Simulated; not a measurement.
`CB(N)B(O)Cl` + H₂Te → `CB(N)[TeH]` + `OBCl`  (cleavage of the B–B bond)

Gas-phase electronic energies from the program, PBE0-D4/def2-TZVP geometries. CCSD(T)/CBS is the MP2 limit (def2-TZVPP, def2-QZVPP) plus CCSD(T) − MP2 in def2-TZVPP, frozen cores. This one scheme is used for every species. Functionals use def2-TZVPP. B3LYP here is the variant with VWN-RPA as its local correlation; programs differ in this. Elements past krypton have def2 core potentials. For Te outer-core shells are correlated without core-valence functions, which leaves a few kJ/mol of doubt a bond. One conformer a species, not always the lowest.

| level | ΔE (kJ/mol) | difference from CCSD(T)/CBS |
| --- | --- | --- |
| PBE-D4 | -63.1 | 8.1 |
| r2SCAN-D4 | -66.6 | 4.6 |
| ωB97X-V | -62.4 | 8.8 |
| ωB97M-V | -64.7 | 6.5 |
| B2PLYP | -68.0 | 3.2 |
| PBE | -62.9 | 8.3 |
| r2SCAN | -67.1 | 4.1 |
| PBE0 | -65.8 | 5.4 |
| B3LYP | -63.0 | 8.2 |
| MP2/def2-TZVPP | -78.8 | -7.6 |
| SCS-MP2/def2-TZVPP | -73.8 | -2.6 |
| CCSD(T)/def2-TZVPP | -65.9 | 5.3 |
| SCS-MP2/def2-QZVPP | -76.6 | -5.4 |
| HF/CBS(def2) | -69.7 | 1.5 |
| MP2/CBS(def2) | -84.0 | -12.8 |
| CCSD/CBS(def2) | -70.3 | 0.9 |
| CCSD(T)/CBS | -71.2 | 0 |

Largest T1 diagnostic among the species: 0.013.

CCSD(T)/CBS has its own doubt, a few kJ/mol and more with outer-core shells, so smaller differences from it don't rank the levels.

Wall-clock times of runs on species here (3 to 12 atoms): PBE-D4/def2-TZVPP single point (4 runs), 0.3 to 3.1 s each on 2 to 4 threads; CCSD(T)/def2-QZVPP single point (2 runs), 3 s to 4.8 min each on 2 threads. The processor was Intel Xeon Platinum 8581C (where recorded). Some hosts were shared, so the times are rough. The program was a development build.
